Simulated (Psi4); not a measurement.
Input for Psi4:
```
memory 2 GB

molecule mol {
-1 1
C    -0.081984    0.828586   -0.006812
N     0.046891   -0.731902    0.006198
H    -0.498121   -1.028548    0.823905
H    -0.509639   -1.043023   -0.798264
H     0.592027    1.119620    0.875268
H     0.579398    1.103748   -0.903426
}

set {
  basis 6-31g*
  reference rhf
  freeze_core true
  mp2_type conv
  scf_type pk
  puream true
  d_convergence 1e-8
}

energy('mp2')
print_variables()
```

Problem. Give the total energy at the level Psi4 with MP2/6-31G*.

Solution. -94.7745 Eh

Problem. Estimate the number of basis functions that MP2/6-31G* returns for this input.

Solution. 36

Problem. Estimate the MP2 correlation energy that MP2/6-31G* returns for this input.

Solution. -0.2968 Eh

A gas-phase anion may not be bound at this level; its values then depend on the basis.
